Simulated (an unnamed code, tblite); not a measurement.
Removing an electron: (Me2In-mu-NHMe)2 (C6H20In2N2). The state is a singlet with charge 0. Geometry: PBE-D4/def2-SVP. The unnamed code, gas phase; energy differences of separate SCF runs; the oxidised species was run as a doublet alone.

```csv
atom,x (Å),y (Å),z (Å)
In1,-0.986,-1.226,0.643
C2,-0.256,-3.285,0.715
C3,-2.826,-0.211,1.232
N4,-0.442,-0.450,-1.421
C5,-1.478,0.279,-2.162
In6,1.356,0.740,-0.709
C7,3.115,-0.458,-1.207
C8,0.810,2.846,-0.889
N9,0.731,0.071,1.370
C10,0.416,1.117,2.351
H11,0.768,-3.327,0.291
H12,-0.909,-3.959,0.125
H13,-0.222,-3.659,1.757
H14,-3.702,-0.640,0.706
H15,-2.996,-0.302,2.323
H16,-2.757,0.866,0.976
H17,-0.113,-1.240,-1.994
H18,-1.840,1.137,-1.559
H19,-1.110,0.699,-3.126
H20,-2.370,-0.347,-2.394
H21,2.931,-1.515,-0.930
H22,4.007,-0.100,-0.657
H23,3.335,-0.411,-2.292
H24,0.755,3.147,-1.954
H25,-0.182,3.015,-0.424
H26,1.551,3.495,-0.382
H27,1.467,-0.538,1.754
H28,1.288,1.769,2.587
H29,0.038,0.708,3.316
H30,-0.379,1.780,1.953
```

In the def2 sets In takes a core potential; there is no spin–orbit coupling. The xTB rows come from tblite. Single mean-field runs in def2-TZVP are fitted with def2-universal-jkfit.

(1) Estimate orbital energies and vertical ionisation energies at: GFN1-xTB; GFN2-xTB; LDA (SPW92)/def2-TZVP; PBE-D4/def2-TZVP; PBE0-D4/def2-TZVP.

Answers

(1) 
```tsv
level	−HOMO (eV)	vertical IE (eV)	−LUMO (eV)	HOMO–LUMO gap (eV)
GFN1-xTB	9.59	11.84	5.62	3.97
GFN2-xTB	9.67	11.86	5.66	4.00
LDA (SPW92)/def2-TZVP	5.44	7.60	1.04	4.40
PBE-D4/def2-TZVP	5.29	7.47	0.86	4.43
PBE0-D4/def2-TZVP	6.49	7.92	0.09	6.39
```

Relaxing the oxidised species (PBE-D4/def2-SVP) changes its energy by -0.22 eV at PBE-D4/def2-TZVP, so the adiabatic ionisation energy to this nearest minimum is 7.26 eV. At PBE0-D4/def2-TZVP it is 7.71 eV.   Raw xTB energy differences between charge states are shifted by several eV; the methods need an empirical correction for them.

Timing (inputs of 30 atoms), wall time on AMD EPYC 7R13: PBE0-D4/def2-TZVP single point in the unnamed code (2 runs), 17 to 18 s each on one NVIDIA H100 GPU, with 2 threads; PBE-D4/def2-TZVP single point in the unnamed code (3 runs), 16 to 18 s each on one NVIDIA H100 GPU, with 2 threads. The times give a sense of scale, and aren't a controlled comparison. The hosts and some GPUs were shared, and the unnamed code was a development build.
